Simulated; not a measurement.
Reactions of `COB(F)O[SiH3]`.

Computed with an electronic-structure code on PBE0-D4/def2-TZVP structures; ΔE is electronic, products minus reactants. CCSD(T)/CBS adds triple-zeta CCSD(T) − MP2 to the extrapolated MP2 energy (def2 sets, frozen cores). This one scheme is used for every species. Functionals use def2-TZVPP. B3LYP here is the variant with VWN-RPA as its local correlation; programs differ in this. One conformer a species, not always the lowest.

| reaction | PBE-D4 (kcal/mol) | B3LYP-D4 (kcal/mol) |
| --- | --- | --- |
| `COB(F)O[SiH3]` + `O[Si](O)(Cl)Cl` → `O[Si](Cl)(Cl)O[SiH3]` + `COB(O)F` | -3.7 | -4.4 |
| `COB(F)O[SiH3]` + HCl → `COB(F)Cl` + `O[SiH3]` | 9.0 | 11.9 |
| `COB(F)O[SiH3]` + NH₃ → `COB(N)O[SiH3]` + H–F | 11.2 | 12.1 |
| `COB(F)O[SiH3]` + H₂O → `COB(O)O[SiH3]` + H–F | 6.5 | 7.4 |
| `COB(F)O[SiH3]` → `OCB(F)O[SiH3]` | 27.7 | 29.7 |
| `COB(F)O[SiH3]` + H–F → `COB(F)F` + `O[SiH3]` | -3.0 | -2.6 |
| `COB(F)O[SiH3]` + NH₃ → `COB(N)F` + `O[SiH3]` | 5.9 | 7.1 |
| `COB(F)O[SiH3]` + `OB(Cl)CF` → `FCB(Cl)O[SiH3]` + `COB(O)F` | -2.2 | -2.5 |
| `COB(F)O[SiH3]` + `[SiH3]BCl` → `[SiH3][SiH2]BCl` + `COB(O)F` | 12.5 | 19.0 |
| `COB(F)O[SiH3]` + CH₄ → `COB(C)O[SiH3]` + H–F | 32.1 | 34.8 |

Problem. Give the CCSD(T)/CBS values in the same order. (Best estimate.)

Solution. The calculation gave: -4.0, 11.7, 11.2, 6.7, 29.3, -1.5, 7.3, -2.5, 19.0, 32.6 kcal/mol.

Largest T1 diagnostic: 0.014, for `[SiH3][SiH2]BCl`.

Wall times of runs on species here (2 to 15 atoms): PBE-D4/def2-TZVPP single point (21 runs), 0.2 to 15 s each on 2 to 4 threads, plus one NVIDIA H100 GPU for 4 of the runs; PBE0-D4/def2-TZVP vibrational analysis (14 runs), 0.8 s to 3.4 min each on 2 to 4 threads. They ran on various AMD EPYC and Arm Neoverse processors (where recorded). Some hosts and some GPUs were shared, and the program was a development build.
